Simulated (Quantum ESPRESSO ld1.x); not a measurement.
Q: The mean radii <r> (bohr) of the occupied orbitals of an atom or ion are listed with their occupations. Calculated with ld1.x of Quantum ESPRESSO 7.5: Dirac Kohn-Sham, LDA (Slater exchange, Perdew-Zunger correlation), spin-unpolarised, spherical densities, point nucleus.

| orbital | occ. | <r> |
|---|---|---|
| 1s1/2 | 2 | 0.01338 |
| 2s1/2 | 2 | 0.05357 |

Name the element and its charge. Open shells, if any, are shared by 2j + 1.

A: Z = 93, neptunium, charge +89: Np89+ in [He] 2s2. The 1s radius gives Z: for a bare nucleus <r> = (2 gamma + 1)/(2Z) with gamma = sqrt(1 - (Z/c)^2), 0.01327 bohr for Z = 93, and screening makes it slightly larger (0.01338 here). The occupations add up to 4, and the charge is Z minus that.

The run behind this took 0.78 s of wall time on one thread (processor not recorded).
